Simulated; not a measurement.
The numbers below are computed, except where a source is named.
Initial-state core-level shifts of the berkelium ion Bk3+ when its valence configuration changes from [Rn] 5f8. Level of theory: Dirac Kohn-Sham, BLYP, spin-unpolarised, spherical densities, finite nucleus; open shells fill j = l - 1/2 first; Fermi nuclear charge, rms radius 5.82 fm (estimated from 0.836 A^(1/3) + 0.57 fm) (a radial shooting solver on a logarithmic mesh with Libxc functionals). Shifts are changes of the shell-averaged eigenvalues in eV (positive: less bound); the change of the density at the nucleus, which sets a Mossbauer isomer shift, is in e/bohr^3, on a base of 9.456e+06.

\begin{tabular}{lrrrrr}
valence & 3s & 3d & 5p & 6p & density at nucleus \\ \hline
5f6 6d2 & -11.964 & -11.919 & -11.244 & -5.375 & +325.6 \\
5f5 6d2 7p1 & -22.053 & -21.994 & -20.620 & -10.894 & +610.7 \\
5f6 7s2 & -16.613 & -16.589 & -15.795 & -9.334 & +1366.6 \\
5f7.5 6d0.5 & -2.838 & -2.828 & -2.704 & -1.346 & +75.5 \\
5f5 6d1 7s2 & -23.630 & -23.582 & -22.128 & -12.109 & +1616.3 \\
5f6 6d1 7p1 & -15.147 & -15.112 & -14.381 & -8.170 & +410.1 \\
5f5 7p3 & -29.531 & -29.496 & -27.905 & -17.168 & +776.6 \\
5f7 7p1 & -8.865 & -8.854 & -8.539 & -5.458 & +233.7 \\
5f7 7s1 & -7.949 & -7.938 & -7.625 & -4.608 & +625.4 \\
\end{tabular}

Time and hardware: 10 timed runs behind this took 0.17 to 0.19 s of wall time each (median 0.17 s), on one thread (processor not recorded).
